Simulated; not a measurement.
All-electron atom: the calcium ion Ca3+ in [Ne] 3s2 3p4 4p1 (not the ground configuration). Method: scalar-relativistic Kohn-Sham, Wu-Cohen GGA, spin-polarised, spherical densities, point nucleus; open shells are filled with parallel spins first; computed with a radial shooting solver on a logarithmic mesh with Libxc functionals.

Unscreened Slater integrals over Kohn-Sham orbitals (hartree). They are taken over the spin-up orbitals.

integral      value
F0(4p,4p)   0.29790
F2(4p,4p)   0.15980
F0(4p,3p)   0.37877
F2(4p,3p)  0.097178
G0(4p,3p)  0.025760
G2(4p,3p)  0.031190
F0(4p,3s)   0.38147
G1(4p,3s)  0.031531
F0(4p,2p)   0.42205
F2(4p,2p)  0.036328
G0(4p,2p)  0.013617
G2(4p,2p)  0.014618
F0(3p,3p)   0.77418
F2(3p,3p)   0.39317
F0(3p,3s)   0.79538
G1(3p,3s)   0.53184
F0(3p,2p)    1.0460
F2(3p,2p)   0.20640
G0(3p,2p)  0.083167
G2(3p,2p)  0.085574
F0(3s,3s)   0.81882
F0(3s,2p)    1.0841
G1(3s,2p)  0.090609
F0(2p,2p)    2.7976
F2(2p,2p)    1.3071

Derived for the open shells (J is the average intra-shell exchange parameter used in DFT+U). 3p: J = F2/5 = 0.07863 hartree; in LS coupling 1D lies 6 F2/25 = 0.09436 hartree above 3P. 4p: J = F2/5 = 0.03196 hartree.

The run behind this took 0.13 s of wall time on one thread (processor not recorded).
